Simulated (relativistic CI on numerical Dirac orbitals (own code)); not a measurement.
**Sensitivity of the levels of Rg63+ to α and to the nuclear radius**

These numbers are calculated, not measured: Dirac-Coulomb-Breit CI, separate exchange-only KLI orbitals for each configuration, derivatives by finite differences, unscaled Slater integrals, QED left out (own radial code, finite nucleus).

Configuration list (outside the closed core [Ar] 3d10): 4s2.4p6.4d10.4f2, 4s2.4p6.4d9.4f3, 4s2.4p5.4d10.4f3, 4s2.4p6.4d10.4f.5s, 4s2.4p6.4d10.4f.5p, 4s2.4p6.4d10.5s2, 4s.4p6.4d10.4f3, 4s2.4p6.4d9.4f2.5s. Levels of other configurations are missing.

With x = (α/α₀)² − 1 an excitation energy changes as ω = ω₀ + qx; K = 2q/ω₀ is the relative enhancement. Terms are leading LS components, so labels can repeat. The field-shift factor is F = δν/δ⟨r²⟩ for the transition from the lowest level.

Lowest level 4s2.4p6.4d10.4f2 3H_4.

```
                Level  ω₀ (cm⁻¹)  q (cm⁻¹)  F (GHz/fm²)
4s2.4p6.4d10.4f2 3F_2      53845      6441          4.4
4s2.4p6.4d10.4f2 3P_0     195127     15750         16.7
4s2.4p6.4d10.4f2 3H_5     343487    325500          114
4s2.4p6.4d10.4f2 1G_4     369466    325800          115
4s2.4p6.4d10.4f2 3F_3     374368    328800          116
4s2.4p6.4d10.4f2 1I_6     437271    328700          121
4s2.4p6.4d10.4f2 3P_2     441102    327400          120
4s2.4p6.4d10.4f2 3P_1     481165    333100          123
4s2.4p6.4d10.4f2 3H_6     718157    642900          227
4s2.4p6.4d10.4f2 3F_4     726993    653800          230
4s2.4p6.4d10.4f2 1D_2     803766    654100          235
4s2.4p6.4d10.4f2 1S_0     944674    649200          243
4s2.4p6.4d9.4f3 3G°_4    3131365     33790          505
4s2.4p6.4d9.4f3 5H°_3    3145440     47750          508
4s2.4p6.4d9.4f3 5G°_2    3154791     45020          505
4s2.4p6.4d9.4f3 3H°_5    3160481     32390          507
4s2.4p6.4d9.4f3 3L°_7    3181966     23340          506
4s2.4p6.4d9.4f3 3K°_6    3183075     25470          507
4s2.4p6.4d9.4f3 3D°_2    3194477     40960          509
4s2.4p6.4d9.4f3 3P°_1    3215913     45140          511
4s2.4p6.4d9.4f3 3G°_4    3234695     36290          513
4s2.4p6.4d9.4f3 3F°_3    3255097     39810          511
4s2.4p6.4d9.4f3 5D°_0    3283051     55070          519
```

At this charge energies of transitions that change n are usually good to better than 1 %, and those within a shell (Δn = 0) to a few per cent.

(1) Which transition from the lowest level has the largest |K|?

Results:

(1) 4s2.4p6.4d10.4f2 3H_5 at 343487 cm⁻¹, K = 1.9.
